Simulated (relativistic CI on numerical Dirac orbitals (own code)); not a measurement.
Inner-shell lines of Pm³²⁺

Computed by Dirac-Coulomb-Breit CI, KLI orbitals optimised for each configuration, model QED (radiative potential, 1s self-energy scaled to tabulated hydrogen-like ionisation energies), valence Slater integrals scaled by 0.9 (own radial code, finite nucleus).

Configurations in the expansion (outside the closed core 1s2 2p6 3s2 3p6 3d10): 2s2 4s, 2s 4s 4p, 2s 4s 5p, 2s 4p2, 2s 4p 5p, 2s2 4p. Levels of other configurations are missing.

The table holds the strongest lines. The upper levels have an inner-shell vacancy. Auger decay, open to those above the ionisation limit, is not computed, and radiative decays to configurations outside the model are missing too. Absolute energies can be off by a few tenths of a per cent, and at this charge the scaling can make term splittings too narrow, so close lines can change order. LS names give the leading component, which can be well under half, for lower levels too. Brackets number the levels in order of energy.

```
E (eV)                  Upper               Lower   A (s⁻¹)  gA (s⁻¹)
7396.8   2s 4s 4p 4P°_1/2 [4]   2s2 4s 2S_1/2 [1]  1.31e+13  2.62e+13
7400.9   2s 4s 4p 4P°_3/2 [5]   2s2 4s 2S_1/2 [1]  2.71e+13  1.08e+14
7402.0     2s 4p2 4P_3/2 [12]  2s2 4p 2P°_3/2 [3]  1.77e+13  7.09e+13
7403.1     2s 4p2 2P_1/2 [13]  2s2 4p 2P°_3/2 [3]  3.62e+13  7.24e+13
7405.3   2s 4s 4p 2P°_1/2 [6]   2s2 4s 2S_1/2 [1]  3.66e+13  7.33e+13
7405.3     2s 4p2 4P_1/2 [11]  2s2 4p 2P°_1/2 [2]  5.23e+13  1.05e+14
7405.3     2s 4p2 2D_5/2 [14]  2s2 4p 2P°_3/2 [3]  3.28e+13  1.97e+14
7406.2     2s 4p2 2D_3/2 [15]  2s2 4p 2P°_3/2 [3]  2.21e+13  8.84e+13
7436.7   2s 4s 4p 2P°_3/2 [8]   2s2 4s 2S_1/2 [1]  6.41e+13  2.56e+14
7439.0     2s 4p2 2P_1/2 [13]  2s2 4p 2P°_1/2 [2]  6.30e+13  1.26e+14
7440.8     2s 4p2 4P_5/2 [16]  2s2 4p 2P°_3/2 [3]  1.87e+13  1.12e+14
7441.9     2s 4p2 2P_3/2 [17]  2s2 4p 2P°_3/2 [3]  8.72e+13  3.49e+14
7442.1     2s 4p2 2D_3/2 [15]  2s2 4p 2P°_1/2 [2]  5.82e+13  2.33e+14
7448.2   2s 4s 4p 2P°_1/2 [9]   2s2 4s 2S_1/2 [1]  4.39e+13  8.77e+13
7448.5     2s 4p2 2S_1/2 [18]  2s2 4p 2P°_3/2 [3]  4.58e+13  9.16e+13
7449.6  2s 4s 4p 2P°_3/2 [10]   2s2 4s 2S_1/2 [1]  2.07e+12  8.28e+12
7911.6   2s 4p 5p 4D_3/2 [27]  2s2 4p 2P°_1/2 [2]  1.46e+13  5.83e+13
7914.1  2s 4s 5p 4P°_3/2 [20]   2s2 4s 2S_1/2 [1]  1.46e+13  5.83e+13
7914.3   2s 4p 5p 4P_3/2 [33]  2s2 4p 2P°_3/2 [3]  7.34e+12  2.94e+13
7915.1   2s 4p 5p 2D_5/2 [34]  2s2 4p 2P°_3/2 [3]  1.37e+13  8.24e+13
7915.4   2s 4p 5p 2P_1/2 [35]  2s2 4p 2P°_3/2 [3]  1.21e+13  2.43e+13
7916.1   2s 4p 5p 2D_3/2 [36]  2s2 4p 2P°_3/2 [3]  1.06e+13  4.23e+13
7916.3   2s 4p 5p 4P_1/2 [28]  2s2 4p 2P°_1/2 [2]  1.12e+13  2.24e+13
7919.0  2s 4s 5p 2P°_1/2 [21]   2s2 4s 2S_1/2 [1]  1.31e+13  2.62e+13
7930.1   2s 4p 5p 2P_3/2 [38]  2s2 4p 2P°_3/2 [3]  6.65e+12  2.66e+13
7930.4   2s 4p 5p 2P_1/2 [31]  2s2 4p 2P°_1/2 [2]  2.67e+13  5.34e+13
7930.7   2s 4p 5p 2D_3/2 [32]  2s2 4p 2P°_1/2 [2]  2.61e+13  1.04e+14
7930.8   2s 4p 5p 2S_1/2 [39]  2s2 4p 2P°_3/2 [3]  2.04e+13  4.09e+13
7930.9   2s 4p 5p 2D_5/2 [40]  2s2 4p 2P°_3/2 [3]  2.46e+13  1.48e+14
7931.2  2s 4s 5p 2P°_3/2 [23]   2s2 4s 2S_1/2 [1]  2.09e+13  8.37e+13
7931.9  2s 4s 5p 2P°_1/2 [24]   2s2 4s 2S_1/2 [1]  2.55e+13  5.10e+13
7932.8   2s 4p 5p 4P_5/2 [41]  2s2 4p 2P°_3/2 [3]  2.58e+12  1.55e+13
7933.6   2s 4p 5p 2P_3/2 [42]  2s2 4p 2P°_3/2 [3]  1.72e+13  6.89e+13
7935.8  2s 4s 5p 2P°_3/2 [25]   2s2 4s 2S_1/2 [1]  6.88e+12  2.75e+13
7937.8   2s 4p 5p 2S_1/2 [43]  2s2 4p 2P°_3/2 [3]  9.15e+12  1.83e+13
```

Run time: the calculation behind this took 0.33 s of wall time on one thread (processor not recorded).
